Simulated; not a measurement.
Results of a calculation; reference values are marked as such.
Species: the radium ion Ra3+. Configuration: [Hg] 6p5 (the NIST ground configuration). Code: a radial shooting solver on a logarithmic mesh with Libxc functionals. Model: Dirac Kohn-Sham, AM05, spin-unpolarised, spherical densities, finite nucleus; open shells fill j = l - 1/2 first; Fermi nuclear charge, rms radius 5.7211 fm.

Unscreened Slater integrals over Kohn-Sham orbitals (eV). Large and small components are both included.

\begin{tabular}{lr}
integral & value \\ \hline
F0(6p3/2,6p3/2) & 11.913 \\
F2(6p3/2,6p3/2) & 6.5605 \\
F0(6p3/2,6p1/2) & 12.507 \\
G2(6p3/2,6p1/2) & 6.5900 \\
F0(6p3/2,6s1/2) & 13.057 \\
G1(6p3/2,6s1/2) & 7.8883 \\
F0(6p3/2,5d5/2) & 14.503 \\
F2(6p3/2,5d5/2) & 4.8048 \\
G1(6p3/2,5d5/2) & 1.4896 \\
G3(6p3/2,5d5/2) & 1.4045 \\
F0(6p1/2,6p1/2) & 13.251 \\
F0(6p1/2,6s1/2) & 13.956 \\
G1(6p1/2,6s1/2) & 9.5603 \\
F0(6p1/2,5d5/2) & 15.884 \\
G3(6p1/2,5d5/2) & 2.0947 \\
F0(6s1/2,6s1/2) & 14.832 \\
F0(6s1/2,5d5/2) & 17.390 \\
G2(6s1/2,5d5/2) & 3.3414 \\
F0(5d5/2,5d5/2) & 24.287 \\
F2(5d5/2,5d5/2) & 12.855 \\
F4(5d5/2,5d5/2) & 8.7112 \\
\end{tabular}

Time and hardware: the calculation behind this needed 0.17 s of wall time on one thread (processor not recorded).
